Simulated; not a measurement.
Pu54+, 40 electrons, occupied as [Kr] 4d4. Calculated with a radial shooting solver on a logarithmic mesh with Libxc functionals: scalar-relativistic Kohn-Sham, LB94 model potential, spin-polarised, spherical densities, finite nucleus; open shells are filled with parallel spins first (spin-orbit coupling, left out, can overturn this in heavy ions); Fermi nuclear charge, rms radius 5.8948 fm.

Radial electron density D(r) = 4 pi r^2 rho(r):

| r (bohr) | D(r) (e/bohr) | spin D(r) |
|---|---|---|
| 0.0007654 | 17.48 | -0.000257 |
| 0.0008561 | 20.25 | -0.000297 |
| 0.0009653 | 23.65 | -0.000345 |
| 0.001088 | 27.53 | -0.000399 |
| 0.001227 | 31.96 | -0.000460 |
| 0.001384 | 36.96 | -0.000529 |
| 0.00156 | 42.57 | -0.000604 |
| 0.001759 | 48.82 | -0.000686 |
| 0.001983 | 55.70 | -0.000774 |
| 0.002218 | 62.69 | -0.000861 |
| 0.002501 | 70.72 | -0.000957 |
| 0.00282 | 79.22 | -0.00105 |
| 0.003179 | 88.05 | -0.00114 |
| 0.003585 | 97.02 | -0.00123 |
| 0.004042 | 105.9 | -0.00129 |
| 0.004557 | 114.3 | -0.00133 |
| 0.005138 | 121.9 | -0.00132 |
| 0.005747 | 127.9 | -0.00126 |
| 0.006479 | 132.9 | -0.00108 |
| 0.007306 | 136.0 | -0.000712 |
| 0.008237 | 137.0 | -0.0000360 |
| 0.009287 | 136.0 | 0.00119 |
| 0.01047 | 133.2 | 0.00339 |
| 0.01181 | 129.1 | 0.00733 |
| 0.01331 | 124.8 | 0.0144 |
| 0.01489 | 121.6 | 0.0257 |
| 0.01679 | 120.3 | 0.0467 |
| 0.01893 | 122.4 | 0.0828 |
| 0.02134 | 128.7 | 0.144 |
| 0.02406 | 139.1 | 0.245 |
| 0.02713 | 152.5 | 0.407 |
| 0.03059 | 166.6 | 0.660 |
| 0.03449 | 178.3 | 1.04 |
| 0.03858 | 184.3 | 1.54 |
| 0.04349 | 183.6 | 2.28 |
| 0.04904 | 175.3 | 3.23 |
| 0.05529 | 162.1 | 4.36 |
| 0.06234 | 148.9 | 5.57 |
| 0.07029 | 141.2 | 6.65 |
| 0.07925 | 142.4 | 7.31 |
| 0.08936 | 151.8 | 7.24 |
| 0.09995 | 162.8 | 6.33 |
| 0.1127 | 168.9 | 4.47 |
| 0.1271 | 161.9 | 2.18 |
| 0.1433 | 140.6 | 0.356 |
| 0.1615 | 111.0 | 0.122 |
| 0.1821 | 83.67 | 2.26 |
| 0.2053 | 67.12 | 6.62 |
| 0.2315 | 62.46 | 11.9 |
| 0.259 | 63.19 | 16.0 |
| 0.292 | 61.24 | 17.6 |
| 0.3292 | 51.89 | 16.0 |
| 0.3712 | 36.81 | 12.0 |
| 0.4185 | 21.38 | 7.35 |
| 0.4718 | 9.985 | 3.65 |
| 0.532 | 3.679 | 1.45 |
| 0.5998 | 1.046 | 0.444 |
| 0.6709 | 0.2503 | 0.115 |
| 0.7564 | 0.03995 | 0.0200 |
| 0.8529 | 0.004509 | 0.00247 |
| 0.9616 | 0.0003460 | 0.000208 |

D(r) has 4 maxima, at r = 0.00824, 0.0405, 0.113, 0.265 bohr, and minima at 0.0167, 0.0737, 0.233 bohr, inside which lie 1.83, 10.88, 29.59 electrons.

The run behind this took 0.36 s on one thread (processor not recorded).
